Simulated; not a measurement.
Q: The mean radii <r> (bohr) of the occupied orbitals of an atom or ion are listed with their occupations. Method: Dirac Kohn-Sham, PBE, spin-unpolarised, spherical densities, point nucleus; computed with a radial shooting solver on a logarithmic mesh with Libxc functionals.

| orbital | occ. | <r> |
|---|---|---|
| 1s1/2 | 2 | 0.01211 |
| 2s1/2 | 1 | 0.04833 |

Name the element and its charge. Open shells, if any, are shared by 2j + 1.

A: Z = 99, einsteinium, charge +96: Es96+ in [He] 2s1. The 1s radius gives Z: for a bare nucleus <r> = (2 gamma + 1)/(2Z) with gamma = sqrt(1 - (Z/c)^2), 0.01203 bohr for Z = 99, and screening makes it slightly larger (0.01211 here). The occupations add up to 3, and the charge is Z minus that.

Time and hardware: the calculation behind this took 0.02 s of wall time on one thread (processor not recorded).
